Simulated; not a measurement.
Isolated molecules relaxed with PBE0-D4/def2-TZVP; ΔE leaves out vibrations. CBS: MP2 limit from def2 TZ/QZ plus the TZ coupled-cluster correction, frozen cores. DFT in def2-TZVPP. B3LYP here is the variant with VWN-RPA as its local correlation; programs differ in this. For Se outer-core shells are correlated without core-valence functions, which leaves a few kJ/mol of doubt a bond. Scalar relativity is left out up to krypton. One conformer a species, not always the lowest.

Consider the substitution at a C–S bond: `CCSCN` + `OC=[Se]` → `NCOC=[Se]` + `CCS`.

| level | ΔE (eV) |
| --- | --- |
| PBE-D4 | -0.15 |
| r2SCAN-D4 | -0.20 |
| ωB97X-V | -0.20 |
| PBE0 | -0.17 |
| B3LYP | -0.23 |
| SCS-MP2/def2-TZVPP | -0.18 |
| SCS-MP2/def2-QZVPP | -0.15 |
| CCSD/CBS(def2) | -0.15 |

(1) What does CCSD(T)/CBS give? (An estimate is asked.)

Largest T1 diagnostic among the species: 0.017.

Answers

(1) Computed: -0.15 eV. The listed levels differ from it by 0.00, -0.05, -0.05, -0.02, -0.08, -0.03, 0.00, 0.00 eV.

In def2-TZVPP, CCSD(T) changes the Hartree–Fock value by +0.13 eV (the triples alone add +0.01 eV) and MP2 changes it by +0.17 eV. The D4 term adds +0.04 eV with B3LYP and +0.02 eV with PBE0; it sums over pairs of atoms, weighted by their polarisabilities, and B3LYP, whose exchange is more repulsive, gets the larger term.

CCSD(T)/CBS has its own doubt, a few kJ/mol and more with outer-core shells, so smaller differences from it don't rank the levels.

Wall-clock times of runs on species here (5 to 14 atoms): PBE-D4/def2-TZVPP single point (4 runs), 1.4 to 3.1 s each; r2SCAN-D4/def2-TZVPP single point (4 runs), 2.3 to 6 s each; PBE0-D4/def2-TZVP relaxation (4 runs), 11 to 39 s each; CCSD(T)/def2-TZVPP single point (4 runs), 15 s to 5.5 min each. They ran on 2 to 4 threads of various Arm Neoverse and Intel Xeon processors. The hosts were shared, so the times are rough. The program was a development build.
